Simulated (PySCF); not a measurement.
Bonds: In1-S2 2.632 Å, In1-Cl11 2.342 Å, In1-Cl12 2.343 Å, In1-Cl13 2.367 Å, S2-C3 1.807 Å, S2-C4 1.808 Å. C3 carries H5, H6, H7; C4 carries H8, H9, H10.

PySCF calculation with shieldings: GIAO PBE0/pcSseg-1 (def2-TZVP on In) and PBE0-D3(BJ)/def2-SVP geometry; a single conformation, one averaged value for each set of equivalent atoms, scalar relativity only through the core potential, no solvent.

Referencing at the same level of theory: TMS for 13C (184.41 ppm), 1H (31.27 ppm); CS2 for 33S (495.66 ppm); 35Cl (943.27 ppm) vs HCl.

```json
{"atoms": "C3/C4", "nucleus": "13C", "count": "2", "δ (ppm)": "?"}
{"atoms": "H5/H6/H7/H8/H9/H10", "nucleus": "1H", "count": "6", "δ (ppm)": "2.46"}
{"atoms": "Cl11/Cl12/Cl13", "nucleus": "35Cl", "count": "3", "δ (ppm)": "?"}
{"atoms": "S2", "nucleus": "33S", "count": "1", "δ (ppm)": "-78"}
```

**Question.** Estimate the values marked ?.

**Answer.** 
- C3/C4: 21.3 ppm, carbon bonded to S, 3 H
- Cl11/Cl12/Cl13: -26 ppm, chlorine bonded to In

In is described by an effective core potential, so it has no shielding of its own here; spin–orbit effects on the atoms bonded to it, which can be large, are absent, and the values of these neighbours are rough. Shifts are as computed, not scaled to solution data. Of 1309 compounds with measured shifts, 239 miss one by over three times the rms of a fit or turn the order of signals round; such compounds aren't used in these exercises. The averaged Cl atoms aren't alike in the static structure (σ from 959 to 987 ppm); the average presumes fast exchange among these sites.

The PBE0/pcSseg-1 In:def2-TZVP NMR shielding run behind this (13 atoms in its input) took 45 s of wall time on one thread of Intel Xeon Platinum 8375C, with a peak memory of 1.2 GiB. The host was shared with other jobs, which can slow a run.
